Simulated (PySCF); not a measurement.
Delta-SCF ions had no search for a lower state. Excitations are Tamm–Dancoff values on a coarser integration grid. The basis has no diffuse functions, so Rydberg states are missing or too high.

Cartesian coordinates (Å):
SMILES: C/C=C/[SiH3]
```xyz
12

C     -2.0905    -0.0002     0.0223
C     -0.6426     0.2445     0.2701
C      0.3659    -0.3437    -0.3734
Si     2.1471     0.0140    -0.0077
H     -2.2442    -0.7365    -0.7682
H     -2.5847    -0.3575     0.9314
H     -2.5976     0.9272    -0.2625
H     -0.4159     0.9717     1.0500
H      0.1192    -1.0682    -1.1502
H      2.8509     0.5392    -1.2104
H      2.8686    -1.2161     0.4211
H      2.2255     1.0259     1.0800
```
Charge 0, multiplicity 1.

Problem. Predict the LUMO, total energy, vertical ionisation energy (Delta-SCF), HOMO–LUMO gap, S1 excitation (TDA), S1 oscillator strength, S1–T1 gap (TDA) and brightest of the four lowest singlets (TDA) from PBE0-D3(BJ)/def2-TZVP in PySCF.

Solution. 
| Property | Value |
|---|---|
| LUMO | -0.18 eV |
| total energy | -408.3829 Ha |
| vertical ionisation energy (Delta-SCF) | 9.53 eV |
| HOMO–LUMO gap | 7.36 eV |
| S1 excitation (TDA) | 7.01 eV |
| S1 oscillator strength | 0.003 |
| S1–T1 gap (TDA) | 2.78 eV |
| brightest of the four lowest singlets (TDA) | 7.33 eV |
